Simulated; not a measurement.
Cost and result up the ladder for Ga(NMe3)2H3 (C6H21GaN2) (30 atoms). Total charge 0; singlet. Geometry: PBE-D4/def2-SVP.

Cartesian coordinates in Å:
```
Ga 0.0017 -0.0009 -0.0015
N 1.3472 -0.3722 1.8953
C 0.5002 -0.9894 2.9182
C 2.4352 -1.2649 1.4899
C 1.8566 0.9288 2.3345
H 1.0659 -1.1983 3.8589
H 0.0863 -1.9399 2.5285
H -0.3469 -0.3147 3.1509
H 2.0097 -2.2113 1.1024
H 3.0168 -0.7899 0.6758
H 3.1230 -1.4979 2.3392
H 2.4367 1.3935 1.5132
H 1.0051 1.5951 2.5745
H 2.5122 0.8387 3.2349
N -1.3470 0.3735 -1.8950
C -2.7215 0.0246 -1.5285
C -1.2291 1.7903 -2.2466
C -0.8429 -0.4886 -2.9663
H -3.4304 0.1688 -2.3801
H -3.0469 0.6558 -0.6786
H -2.7588 -1.0342 -1.2053
H -1.5561 2.4108 -1.3892
H -0.1689 2.0292 -2.4600
H -1.8472 2.0522 -3.1399
H 0.2173 -0.2408 -3.1701
H -0.8930 -1.5462 -2.6416
H -1.4304 -0.3700 -3.9094
H -0.9155 1.0065 0.8485
H -0.3577 -1.5652 -0.0525
H 1.2785 0.5566 -0.7997
```

The program on 4 threads of Arm Neoverse V2 on a shared host. Times are rough, and most runs start from the orbitals of an earlier one. r2SCAN0-D4/def2-TZVP serves as the yardstick here, not as an exact answer. Differences are given only for rows in sets of like size (and for xTB, whose basis is part of the method), since another set adds its own error. Binding counts from free atoms at the same level (Ga doublet, N quartet, C triplet, H doublet; other spins of the atoms weren't run), without zero-point energy or a counterpoise term.

Correlated methods freeze 17 core orbitals; core or outer-core shells of Ga are correlated, in sets that lack core-valence functions. The rows differ in basis, and correlated rows in double-zeta sets carry the largest basis error.

Correlated methods converge slowly with the basis, most of all in double-zeta sets.

```
                         level  functions  wall time  binding energy per atom (eV)  difference from r2SCAN0-D4/def2-TZVP (eV)
               PBE-D4/def2-SVP        249      4.4 s                          3.78                                          –
              PBE0-D4/def2-SVP        249      8.5 s                          3.74                                          –
                  MP2/def2-SVP        249      8.5 s                          3.54                                          –
PBE-D4/def2-TZVP (with forces)        422       12 s                          3.75                                       0.09
           r2SCAN-D4/def2-TZVP        422       17 s                          3.69                                       0.04
             PBE0-D4/def2-TZVP        422       18 s                          3.70                                       0.05
          r2SCAN0-D4/def2-TZVP        422       23 s                          3.65                                       0.00
```
